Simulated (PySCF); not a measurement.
Dipole moment and polarisability of CoH(CO)4

CoH(CO)4, C4HCoO4 (singlet state).
Geometry (PBE0-D3(BJ)/def2-SVP, Å), atoms numbered from 1 in this order:
```
atom  x, y, z in Å
Co1    0.022   -0.007    0.067
H2     0.011    0.002    1.537
C3     0.039   -0.015   -1.721
O4     0.045   -0.023   -2.859
C5     1.769   -0.004    0.390
O6     2.875   -0.001    0.666
C7    -0.873    1.500    0.349
O8    -1.450    2.452    0.594
C9    -0.870   -1.515    0.363
O10   -1.445   -2.466    0.617
```

Level: B3LYP/def2-SVPD (PySCF), static field, nuclei fixed, core orbitals frozen in the response. The polarisability tensor in these axes (au):

```
x   90.42  0.01  0.16
y    0.01 89.30  0.00
z    0.16  0.00 83.50
```

Problem. Give the principal values, the mean and the anisotropy Δα = √{½[(α1 − α2)² + (α2 − α3)² + (α1 − α3)²]}.

Solution. Principal values 83.49, 89.30 and 90.42 au; mean 87.74 au = 13.00 Å³ = 14.47 × 10⁻⁴⁰ C²·m²/J; Δα = 6.44 au (7 % of the mean).

Problem. What is the dipole moment, and where does it point?

Solution. (0.00, 0.00, -0.22) D, 0.22 D in size, pointing from the negative to the positive side. Measured along this direction, the outermost atoms are H2 at the negative end and O4 at the positive end.

Problem. Directions of the eigenvectors, and the extent of the frame along each?

Solution. Largest value along (1.00, 0.01, 0.02), where the nuclei span 4.34 Å; middle along (-0.01, 1.00, 0.00), 4.92 Å; least along (-0.02, 0.00, 1.00), 4.40 Å. 

Problem. Estimate the molar refractivity from the static electronic polarisability.

Solution. Lorentz–Lorenz: R = (4π/3)N_A α = 2.5225 cm³/(mol·Å³) × 13.00 Å³ = 32.8 cm³/mol, in the limit of long wavelengths.

Problem. Sum over states: ᾱ = Σ f/ω², ω in Eh. What share falls to these 15 lowest TDDFT singlets (eV, f)? 4.10, 0.0010; 4.14, 0.0009; 4.42, 0.0000; 4.63, 0.0017; 4.64, 0.0013; 4.80, 0.0011; 4.83, 0.0359; 5.04, 0.0346; 5.04, 0.0354; 5.11, 0.0108; 5.12, 0.0089; 5.50, 0.0003; 5.54, 0.0000; 5.59, 0.0003; 5.59, 0.0004.

Solution. They add up to 3.99 au, 4.5 % of the 87.74 au; the largest single term is 1.14 au, from the state at 4.83 eV. Terms in order: 0.05, 0.04, 0.00, 0.06, 0.05, 0.04, 1.14, 1.01, 1.03, 0.31, 0.25, 0.01, 0.00, 0.01, 0.01 au. Higher excitations give the rest. The strengths listed sum to 0.133.

Problem. Find the Langevin capture rate constant for NO+ (29.998 u) meeting this molecule (171.921 u), k = 2.342 × 10⁻⁹ cm³/s × √(α in Å³ / reduced mass in u).

Solution. The reduced mass is 25.54 u, so k = 1.67 × 10⁻⁹ cm³/s.

Problem. What depolarisation ratio follows for Rayleigh scattering of linearly polarised light, taking the static tensor?

Solution. ρ = 3Δα²/(45ᾱ² + 4Δα²) = 124.6/(346413 + 166.1) ≈ 0.000359.

Isolated species at its PBE0-D3(BJ)/def2-SVP geometry, gas phase.

The TDDFT B3LYP/def2-SVPD run behind this (10 atoms in its input) needed 2.8 min of wall time on one thread of Intel Xeon at 2.5 GHz, with a peak memory of 0.95 GiB. The host was shared, so the time is rough.
